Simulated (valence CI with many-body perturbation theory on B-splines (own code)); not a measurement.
# No LXIII: what the settings do

Computed by valence CI with perturbative core correlation (CI+MBPT): four valence electrons over a frozen Dirac-Fock core [Kr], a basis of 6 s, 6 p, 5 d, 5 f, 1 g functions for each j, with the one-electron correlation potential Σ1, the two-electron term Σ2, the three-electron term Σ3, Breit, model QED; selected CI, second order for the rest, scaled by the run's own slope (own B-spline code, finite nucleus).

No measured spectrum was set against this ion. As an estimate, large intervals hold to a few tenths of a per cent, small ones and those within an open d or f shell to about a per cent. The list stops below the first excitations out of the core. Only levels of the ground parity were solved; by the run's estimate the other parity begins above the list, which can be wrong where configurations are misplaced.

The reference run has the lowest level (4d3/2^4) J=0 and an ionisation energy of 4235.56 eV. Its largest variational space holds 8610 state functions.

Levels are named by their leading jj configuration (3d3/2^4 stands for four electrons in 3d with j = 3/2), which in mixed levels can hold well under half, so a name can repeat and another be missing. Letters in brackets count levels of one name in rising energy.

Changed runs:
A. scale of Σ1 1 → 0; scale of Σ2 1 → 0; three-electron term on → off; screening of Σ1 on → off
B. orbitals per symmetry with explicit Σ2 and valence Breit (the others get mean screening factors) 5 → 7; Breit term on → off; QED terms on → off
C. Breit term on → off; Davidson tolerance 2e-05 → 0.0003
D. Davidson tolerance 2e-05 → 0.03 (bad on purpose)

Excitation energies of the reference run in cm⁻¹, and shifts in cm⁻¹:

```csv
Level,Reference,A,B,C,D
(4d3/2^3 4d5/2) J=1,751193,-4134,+10807,+12604,0
(4d3/2^3 4d5/2) J=4,814050,+109,+14783,+16583,0
(4d3/2^3 4d5/2) J=2,832796,-845,+12506,+14317,0
(4d3/2^3 4d5/2) J=3,846734,+621,+12827,+14634,0
(4d3/2^2 4d5/2^2) J=2 [a],1542820,-6988,+21833,+25420,0
(4d3/2^2 4d5/2^2) J=0,1546770,-7603,+20924,+24520,0
(4d3/2^2 4d5/2^2) J=4 [a],1564560,-5023,+24841,+28442,0
(4d3/2^2 4d5/2^2) J=3 [a],1571910,-4632,+23298,+26900,0
(4d3/2^2 4d5/2^2) J=5,1591530,-2302,+26838,+30437,0
(4d3/2^2 4d5/2^2) J=6,1609360,-940,+29436,+33037,0
(4d3/2^2 4d5/2^2) J=1,1618090,-4315,+22417,+26023,0
(4d3/2^2 4d5/2^2) J=3 [b],1628370,-2682,+24248,+27843,0
Ionisation energy (eV),4235.56,-6.08,+4.19,+4.45,0
```

No effect on these energies: D.

Run times: 5 timed runs behind this took 33 to 36 s of wall time each (median 34 s), on one thread of Arm Neoverse V2. The hosts were shared with other jobs.
